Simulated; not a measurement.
Input (PBE0/def2-QZVPP):
A basis named .json is the Basis Set Exchange file of that set.

Input:
```yaml
crystal:
  periodic: [false, false, false]
  atoms:
    - {symbol: Al, position_ang: [0.03958841, 0.04681666, 1.24054005]}
    - {symbol: Al, position_ang: [-0.03958841, -0.04681666, -1.24054005]}
    - {symbol: H, position_ang: [1.32878707, -0.34647556, 2.14043714]}
    - {symbol: H, position_ang: [-1.19064031, 0.50984583, 2.18852106]}
    - {symbol: H, position_ang: [1.19064031, -0.50984583, -2.18852106]}
    - {symbol: H, position_ang: [-1.32878707, 0.34647556, -2.14043714]}
basis:
  gaussian:
    orbitals: def2-QZVPP.json
hamiltonian:
  xc: {name: PBE0}
total_charge: -1
magnetization: {spin_polarized: true, initial_magnetization: 1}
```

End of the output:

```
integrals: 0.15 GiB planned
1066 factors; their error is unknown
mean field: 1.67 GiB planned
mean field evaluation 1: about -13252.8230 eV, gradient 8.6e0 eV
mean field evaluation 2: about -13253.3145 eV, gradient 4.0e0 eV
mean field evaluation 4: about -13253.4264 eV, gradient 1.6e-1 eV
mean field evaluation 8: about -13253.4374 eV, gradient 1.8e-2 eV
mean field evaluation 16: about -13253.4374 eV, gradient 9.0e-6 eV
mean field -13253.43743204 eV, -487.0548421249 hartree, gradient 9.0e-6 eV, S^2 0.756261; 0 other end points of the search recorded, 0 dependent functions left out
reference -13253.43747504 eV, -487.0548437050 hartree; 16, 15 occupied and 244, 245 virtual orbitals, 1066 factors
Total energy: -13253.43747504 eV, -487.0548437050 hartree
```

It need not be the lowest isomer of its formula.
